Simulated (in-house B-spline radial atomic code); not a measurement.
Response and correlation along the 2-electron series, closed shell 1s2; the second-order energy is extrapolated in partial waves. Computed with a B-spline radial code for spherical atoms: relativistic RPA and second-order many-body perturbation theory on Dirac-Hartree-Fock.

```
   ion    Z  dipole polarisability (bohr³)  quadrupole polarisability (bohr⁵)  ratio of RPA to uncoupled dipole  second order correlation energy (Eh)  C6 of two such ions (Eh bohr⁶)
 Np91+   93                     6.8457e-08                         2.1351e-11                            1.0065                             -0.058334                      1.4979e-11
 Pu92+   94                     6.4568e-08                         1.9597e-11                            1.0065                             -0.058953                      1.3672e-11
 Am93+   95                     6.0892e-08                         1.7986e-11                            1.0064                             -0.059554                      1.2476e-11
 Cm94+   96                      5.742e-08                         1.6506e-11                            1.0064                             -0.060096                      1.1382e-11
 Bk95+   97                              ?                                  ?                                 ?                                     ?                               ?
 Cf96+   98                     5.1085e-08                         1.3915e-11                            1.0063                             -0.061564                       9.478e-12
 Es97+   99                     4.8186e-08                         1.2778e-11                            1.0062                             -0.062282                      8.6482e-12
 Fm98+  100                              ?                                  ?                                 ?                                     ?                               ?
 Md99+  101                     4.2873e-08                         1.0779e-11                            1.0061                               -0.0638                      7.2017e-12
No100+  102                              ?                                  ?                                 ?                                     ?                               ?
Lr101+  103                     3.8141e-08                         9.0939e-12                            1.0061                             -0.065447                      5.9919e-12
```

Question: Fill in the row of Bk95+.

Answer: dipole polarisability (bohr³): 5.4157e-08; quadrupole polarisability (bohr⁵): 1.5154e-11; ratio of RPA to uncoupled dipole: 1.0063; second order correlation energy (Eh): -0.060745; C6 of two such ions (Eh bohr⁶): 1.0386e-11.

Question: Fill in the row of Fm98+.

Answer: dipole polarisability (bohr³): 4.5454e-08; quadrupole polarisability (bohr⁵): 1.1736e-11; ratio of RPA to uncoupled dipole: 1.0062; second order correlation energy (Eh): -0.063016; C6 of two such ions (Eh bohr⁶): 7.8941e-12.

Question: Fill in the row of No100+.

Answer: dipole polarisability (bohr³): 4.0437e-08; quadrupole polarisability (bohr⁵): 9.8999e-12; ratio of RPA to uncoupled dipole: 1.0061; second order correlation energy (Eh): -0.06462; C6 of two such ions (Eh bohr⁶): 6.5691e-12.

Question: How fast does the dipole polarisability fall along the series?

Answer: From 6.846e-08 to 3.814e-08 bohr³; a fit of its logarithm against log Z from Z = 93 to 103 has slope -5.73.

Cost: 11 timed runs behind this needed 0.2 to 0.3 s of wall time each (median 0.2 s), on one thread (processor not recorded).
